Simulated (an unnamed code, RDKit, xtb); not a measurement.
Species: C5H10Se, charge 0, multiplicity 1. SMILES: C=C(C[Se]C)C

Atoms: C1, C2, C3, C4, Se5, C6, H7, H8, H9, H10, H11, H12, H13, H14, H15, H16. Bonds: C1-C2, C1-H7, C1-H8, C2-C3, C2-C4, C3-H9, C3-H10, C3-H11, C4-Se5, C4-H12, C4-H13, Se5-C6, C6-H14, C6-H15, C6-H16.

Optimised bond lengths (Å) and angles (degrees) at several levels: GFN-FF with xtb; UFF with RDKit; GFN1-xTB with xtb; GFN2-xTB with xtb; B3LYP-D3(BJ)/def2-TZVP with the unnamed code.

```json
[
 {"coordinate": "C1-C2", "GFN-FF": "1.323", "UFF": "1.341", "GFN1-xTB": "1.328", "GFN2-xTB": "1.325", "B3LYP-D3(BJ)/def2-TZVP": "…"},
 {"coordinate": "C1-H7", "GFN-FF": "1.072", "UFF": "1.086", "GFN1-xTB": "1.082", "GFN2-xTB": "1.077", "B3LYP-D3(BJ)/def2-TZVP": "…"},
 {"coordinate": "C1-H8", "GFN-FF": "1.072", "UFF": "1.086", "GFN1-xTB": "1.081", "GFN2-xTB": "1.076", "B3LYP-D3(BJ)/def2-TZVP": "…"},
 {"coordinate": "C2-C3", "GFN-FF": "1.490", "UFF": "1.505", "GFN1-xTB": "1.505", "GFN2-xTB": "1.499", "B3LYP-D3(BJ)/def2-TZVP": "…"},
 {"coordinate": "C3-H9", "GFN-FF": "1.091", "UFF": "1.110", "GFN1-xTB": "1.091", "GFN2-xTB": "1.090", "B3LYP-D3(BJ)/def2-TZVP": "…"},
 {"coordinate": "C3-H10", "GFN-FF": "1.091", "UFF": "1.111", "GFN1-xTB": "1.092", "GFN2-xTB": "1.090", "B3LYP-D3(BJ)/def2-TZVP": "…"},
 {"coordinate": "C3-H11", "GFN-FF": "1.091", "UFF": "1.111", "GFN1-xTB": "1.090", "GFN2-xTB": "1.087", "B3LYP-D3(BJ)/def2-TZVP": "…"},
 {"coordinate": "C4-Se5", "GFN-FF": "1.928", "UFF": "1.956", "GFN1-xTB": "1.963", "GFN2-xTB": "1.986", "B3LYP-D3(BJ)/def2-TZVP": "…"},
 {"coordinate": "C2-C1-H7", "GFN-FF": "121.1", "UFF": "120.8", "GFN1-xTB": "121.8", "GFN2-xTB": "121.2", "B3LYP-D3(BJ)/def2-TZVP": "…"},
 {"coordinate": "C2-C1-H8", "GFN-FF": "121.3", "UFF": "120.8", "GFN1-xTB": "122.3", "GFN2-xTB": "122.1", "B3LYP-D3(BJ)/def2-TZVP": "…"},
 {"coordinate": "H7-C1-H8", "GFN-FF": "117.6", "UFF": "118.3", "GFN1-xTB": "116.0", "GFN2-xTB": "116.7", "B3LYP-D3(BJ)/def2-TZVP": "…"},
 {"coordinate": "C1-C2-C3", "GFN-FF": "120.7", "UFF": "119.4", "GFN1-xTB": "122.0", "GFN2-xTB": "122.9", "B3LYP-D3(BJ)/def2-TZVP": "…"},
 {"coordinate": "C1-C2-C4", "GFN-FF": "120.0", "UFF": "120.0", "GFN1-xTB": "122.1", "GFN2-xTB": "121.5", "B3LYP-D3(BJ)/def2-TZVP": "…"}
]
```

Question: Fill in the missing entries.

Answer: 
- C1-C2, B3LYP-D3(BJ)/def2-TZVP: 1.330
- C1-H7, B3LYP-D3(BJ)/def2-TZVP: 1.083
- C1-H8, B3LYP-D3(BJ)/def2-TZVP: 1.082
- C2-C3, B3LYP-D3(BJ)/def2-TZVP: 1.502
- C3-H9, B3LYP-D3(BJ)/def2-TZVP: 1.093
- C3-H10, B3LYP-D3(BJ)/def2-TZVP: 1.094
- C3-H11, B3LYP-D3(BJ)/def2-TZVP: 1.090
- C4-Se5, B3LYP-D3(BJ)/def2-TZVP: 1.988
- C2-C1-H7, B3LYP-D3(BJ)/def2-TZVP: 121.4
- C2-C1-H8, B3LYP-D3(BJ)/def2-TZVP: 121.5
- H7-C1-H8, B3LYP-D3(BJ)/def2-TZVP: 117.1
- C1-C2-C3, B3LYP-D3(BJ)/def2-TZVP: 122.3
- C1-C2-C4, B3LYP-D3(BJ)/def2-TZVP: 121.8
